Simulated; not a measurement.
A set of 12 reactions (redistribution), with CCSD(T)/CBS values in kJ/mol:

| reaction | ΔE |
| --- | --- |
| `C=C[SiH2]BF` + `Cl[SiH2]S[SiH](Cl)Cl` → `C=C[SiH2]S[SiH](Cl)Cl` + `FB[SiH2]Cl` | -8.3 |
| `C[CH2][GeH2][NH2]` + `[SiH3]C[SiH2]C=S` → `[NH2][GeH2][CH2][SiH3]` + `CC[SiH2]C=S` | 0.9 |
| `C[N](C)[Ga]([Cl])[N](C)C` + `[CH3][Zr]([OH])([OH])[OH]` → `C[N](C)[Ga]([OH])[Cl]` + `C[N](C)[Zr]([CH3])([OH])[OH]` | 37.9 |
| `[SeH][SiH]1CO1` + `FBS` → `S[SiH]1CO1` + `FB[SeH]` | 13.0 |
| `Cl[SiH2]C[SiH2]Cl` + `[F][GeH]([F])[O][SiH3]` → `F[SiH2]C[SiH2]Cl` + `[F][GeH]([Cl])[O][SiH3]` | -42.0 |
| `C=C[SiH2]BF` + `C=N[SiH](F)F` → `C=C[SiH2][SiH](F)F` + `C=NBF` | -48.8 |
| `N[B]([SiH3])[GaH2]` + `C[O][Mg][F]` → `[F][Mg][O][SiH3]` + `C[B](N)[GaH2]` | -235.6 |
| `C[N](C)[Ga]([Cl])[N](C)C` + `FBO[SiH3]` → `C[N](C)[Ga]([F])[N](C)C` + `[SiH3]OBCl` | 91.0 |
| `C[CH2][In]([NH2])[NH2]` + `C[S][GeH]([F])[Cl]` → `C[CH2][In]([NH2])[Cl]` + `C[S][GeH]([NH2])[F]` | -71.6 |
| `N[B]([SiH3])[GaH2]` + `BCC(C)C` → `C[CH](C)[GaH2]` + `BCB(N)[SiH3]` | -43.3 |
| `[SeH][SiH]1CO1` + `O[CH]([SiH3])[SnH3]` → `O[Si]1([SeH])CO1` + `[SiH3][CH2][SnH3]` | -236.4 |
| `N[B]([SiH3])[GaH2]` + `BC=C` → `C=CB(N)[SiH3]` + `[BH2][GaH2]` | 13.8 |

Computed with an electronic-structure code on PBE0-D4/def2-TZVP structures; ΔE is electronic, products minus reactants. CBS: MP2 limit from def2 TZ/QZ plus the TZ coupled-cluster correction, frozen cores. This one scheme is used for every species. Functionals use def2-TZVPP. def2 core potentials past Kr. For Ga, Ge, In, Mg, Se, Sn, Zr outer-core shells are correlated without core-valence functions, which leaves a few kJ/mol of doubt a bond. Scalar relativity is left out up to krypton. One conformer a species, not always the lowest.

(1) Give the mean, mean absolute and largest difference (level minus CCSD(T)/CBS, kJ/mol) for: PBE-D4, PBE0-D4, ωB97X-V, PBE, r2SCAN, PBE0, SCS-MP2/def2-TZVPP, CCSD/def2-TZVPP, CCSD(T)/def2-TZVPP, HF/def2-QZVPP, MP2/def2-QZVPP, SCS-MP2/def2-QZVPP, MP2/CBS(def2), CCSD/CBS(def2). (Best estimate.)

The largest T1 diagnostic in the set is 0.016, for `[CH3][Zr]([OH])([OH])[OH]` (customary mark 0.02).

CCSD(T)/CBS is a level of theory with its own doubt, and the functionals carry their triple-zeta basis error, so these figures describe this set and don't rank the functionals.

Results:

(1) Computed: 
| level | mean | mean absolute | largest |
| --- | --- | --- | --- |
| PBE-D4 | 1.7 | 8.2 | 28.0 |
| PBE0-D4 | 0.8 | 4.7 | 18.2 |
| ωB97X-V | 1.0 | 3.1 | 10.2 |
| PBE | 1.7 | 8.8 | 27.2 |
| r2SCAN | -1.7 | 3.8 | -14.3 |
| PBE0 | 0.8 | 5.1 | -17.3 |
| SCS-MP2/def2-TZVPP | -1.3 | 2.5 | -6.7 |
| CCSD/def2-TZVPP | -0.3 | 1.7 | -3.9 |
| CCSD(T)/def2-TZVPP | -0.1 | 1.4 | -6.5 |
| HF/def2-QZVPP | -0.8 | 6.3 | -13.6 |
| MP2/def2-QZVPP | -2.5 | 3.3 | -11.7 |
| SCS-MP2/def2-QZVPP | -1.4 | 2.4 | -8.1 |
| MP2/CBS(def2) | -2.4 | 3.1 | -12.4 |
| CCSD/CBS(def2) | -0.2 | 1.4 | 2.6 |

Wall-clock times of runs on species here (5 to 20 atoms): PBE-D4/def2-TZVPP single point (43 runs), 0.7 to 21 s each on 2 to 4 threads, plus one NVIDIA H100 GPU for 8 of the runs; wB97X-V/def2-TZVPP single point (43 runs), 1.8 to 23 s each on 2 to 4 threads, plus one NVIDIA H100 GPU for 8 of the runs; CCSD(T)/def2-TZVPP single point (42 runs), 3.5 s to 22 min each on 2 to 4 threads, plus one NVIDIA H100 GPU for 12 of the runs; PBE0-D4/def2-TZVP vibrational analysis (30 runs), 15 s to 5.3 min each on 2 to 4 threads, plus one NVIDIA H100 GPU for one of the runs. They ran on various AMD EPYC, Arm Neoverse and Intel Xeon processors (where recorded). Some hosts and some GPUs were shared, so the times are rough. The program was a development build.
